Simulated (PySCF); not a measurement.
# Computed data sheet: `C=C(CC)[C@H]1[C@@H]2C[C@@H]21`

Species: C8H12.
SMILES with atom numbers: `[CH2:1]=[C:2]([CH2:3][CH3:4])[C@H:5]1[C@@H:6]2[CH2:7][C@H:8]12` (hydrogens: H9, H10 on C1; H11, H12 on C3; H13, H14, H15 on C4; H16 on C5; H17 on C6; H18, H19 on C7; H20 on C8)

Structural features include: C=C double bond and cyclopropane ring.

**GFN2-xTB geometry**

```
Point group of the GFN2-xTB geometry                  : C1
Rotational constants A, B, C of the GFN2-xTB geometry : 3.624, 1.437, 1.148 GHz
```

From PBE0/def2-SVPD ground state and vertical TDDFT (core frozen in the response) (PySCF):

```
Dipole moment                                                     : 0.58 D
HOMO energy                                                       : -7.03 eV
LUMO energy                                                       : 0.31 eV
HOMO–LUMO gap                                                     : 7.34 eV
Lowest singlet excitation                                         : 6.29 eV (197 nm, f = 0.033)
Strongest line among the 6 lowest singlet transitions             : S3 at 7.10 eV (175 nm, f = 0.128)
Lowest triplet excitation (Tamm–Dancoff)                          : 4.35 eV
Static isotropic polarisability                                   : 89.8 au
Electronic spatial extent ⟨r²⟩ about the centre of nuclear charge : 1113 bohr²
```

**PBE0/pcSseg-1 ground state and GIAO shieldings, non-relativistic (PySCF)**

```
Lowest Hirshfeld atomic charge                      : -0.12 e on C4
Highest Hirshfeld atomic charge                     : +0.06 e on H17/H20
13C chemical shifts (computed TMS as zero) by class : 159.0 (C2), 119.4 (C1), 47.8 (C5), 37.3 (C3), 26.4 (C7), 15.8 (C4), 4.1 (C6/C8) ppm
1H chemical shifts (computed TMS as zero) by class  : 5.24 (H9), 5.14 (H10), 2.15 (H11/H12), 1.80 (H17/H20), 1.27 (H16), 1.15 (H13/H14/H15), 1.13 (H18), 0.23 (H19) ppm
Mayer bond orders between heavy atoms               : C1–C2 2.01, C2–C3 1.04, C3–C4 1.05, C2–C5 1.00, C5–C6 0.94, C6–C7 0.98, C7–C8 0.98, C8–C5 0.96, C8–C6 0.81
```

Monoisotopic mass (most abundant isotopes): 108.0939 u.

The polarisability is 13.31 Å³ as a volume (1 au = 0.148185 Å³), or 1.50 au for each of the 60 electrons. The rotational constants make it an asymmetric top with κ = (2B − A − C)/(A − C) = -0.77, nearer the prolate limit (−1). No computed singlet falls in the visible range (750 to 380 nm, 1.65 to 3.26 eV); S1 lies 3.03 eV above its blue end. S1 lies 1.05 eV below the HOMO–LUMO gap; its leading configuration is HOMO→LUMO, weight 0.80. The largest Löwdin shares of the HOMO are 0.20 on C6, 0.17 on C8, 0.15 on C1 and 0.12 on C2. With B = h/(8π²I), that is 505.379 GHz u Å² over I, the principal moments of inertia are 139.5, 351.8 and 440.2 u Å² (most abundant isotopes). The dipole matches unit charges of opposite sign 0.12 Å apart (1 e·Å = 4.8032 D). The vertical singlet–triplet gap S1 − T1 is 1.94 eV (TDDFT singlet less Tamm–Dancoff triplet; S1: HOMO→LUMO, weight 0.80; T1: HOMO−1→LUMO, weight 0.49, beside HOMO→LUMO, weight 0.42).

The structure is a single GFN2-xTB conformer in the gas phase; no vibrational or solvent corrections. NMR classes are plain means over equivalent atoms (diastereotopic ones count apart unless rotation or inversion swaps them), as if these changed places fast; in this geometry the members of some classes differ.

For the TDDFT job (PBE0/def2-SVPD), on an Arm Neoverse V2 with one thread, on a shared host, this took 50 s wall and 1.0 GiB of memory at its peak.

Conformer computed: `[CH2:1]=[C:2]([CH2:3][CH3:4])[C@H:5]1[C@@H:6]2[CH2:7][C@H:8]12`: C1–C2–C3–C4 -117°, C1–C2–C5–C6 -116°.
